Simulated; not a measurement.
Results of a calculation; reference values are marked as such.
Neutral nobelium, [Rn] 5f14 7s2. Level of theory: non-relativistic Kohn-Sham, exchange-only PBE, spin-polarised, spherical densities, point nucleus (a radial shooting solver on a logarithmic mesh with Libxc functionals). Every spin shell is full or empty, so the densities are truly spherical. Functionals are evaluated on that one density, not self-consistently. Rank these exchange functionals by their error against the exact value of the orbitals, and give that value: LDA, B88, PBE, PBEsol, revPBE, RPBE, PW91, OPTX, AM05, SOGGA, G96, APBE, MVS.

Answer. Exact: -511.644 hartree. From best to worst, with 100 (|E| - |E exact|)/|E exact| (equal figures are ties): MVS +0.05, PW91 +0.08, B88 +0.10, RPBE -0.19, revPBE -0.22, APBE +0.24, PBE -0.29, G96 +0.52, PBEsol -1.58, SOGGA -1.59, OPTX +2.22, AM05 -3.20, LDA -3.36.

Time and hardware: the calculation behind this took 0.35 s of wall time on one thread (processor not recorded).
